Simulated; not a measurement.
Reactions of ClH$_{3}$Sn, SMILES `[Cl][SnH3]`.

Calculated with an electronic-structure code (gas phase, PBE0-D4/def2-TZVP geometries, no zero-point term in ΔE). CCSD(T)/CBS is the MP2 limit (def2-TZVPP, def2-QZVPP) plus CCSD(T) − MP2 in def2-TZVPP, frozen cores. This one scheme is used for every species. Open shells (•) are unrestricted, without spin–orbit coupling. def2 core potentials past Kr. For I, Sn outer-core shells are correlated without core-valence functions, which leaves a few kJ/mol of doubt a bond. Each species was taken in one conformer, which may not be the lowest. Close contacts that the SMILES don't draw, and that count in the energies: Al···S 2.49 Å in `CSC[CH2][AlH2]`; I···B 2.50 Å in `BCI`.

```csv
reaction,CCSD/CBS(def2) (kcal/mol)
`[Cl][SnH3]` + `CSC[CH2][AlH2]` → `CS[CH2][SnH3]` + `[AlH2][CH2]Cl`,42.1
`[Cl][SnH3]` + `C#CN` → `C#C[NH][SnH3]` + HCl,20.5
`[Cl][SnH3]` + CH₃OH → `C[O][SnH3]` + HCl,18.7
`[Cl][SnH3]` + `CCC(C)Cl` → `C[CH](Cl)[SnH3]` + `CCCl`,36.3
`[Cl][SnH3]` + `COBO` → `[OH][SnH2][Cl]` + `BOC`,25.8
`[Cl][SnH3]` + `BCI` → `[Cl][SnH2][I]` + `BC`,-33.2
`[Cl][SnH3]` + `N#CC=O` → `N#[C][SnH2][Cl]` + `C=O`,-12.1
`[Cl][SnH3]` + `[OH]`• → `[Cl][SnH2]`• + H₂O,-44.7
`[Cl][SnH3]` + `[CH3]`• → `[Cl][SnH2]`• + CH₄,-31.7
`[Cl][SnH3]` + `C#C[Si](Cl)(Cl)Cl` → `C#[C][SnH2][Cl]` + trichlorosilane,3.3
```

Give the CCSD(T)/CBS values in the same order. (Estimate.)

The program gave: 42.3, 19.8, 18.0, 35.5, 25.2, -31.6, -11.8, -46.1, -32.4, 3.5 kcal/mol.

Largest T1 diagnostic: 0.016, for `N#CC=O`.

Wall times of runs on species here (2 to 14 atoms): PBE0-D4/def2-TZVPP single point (29 runs), 0.2 to 8.5 s each; MP2/def2-QZVPP single point (18 runs), 2.8 to 37 s each; PBE0-D4/def2-TZVP relaxation (29 runs), 0.65 to 58 s each; PBE0-D4/def2-TZVP vibrational analysis (25 runs), 0.8 s to 3.1 min each. They ran on 2 to 4 threads of various AMD EPYC and Arm Neoverse processors (where recorded). Some hosts were shared, and the program was a development build.
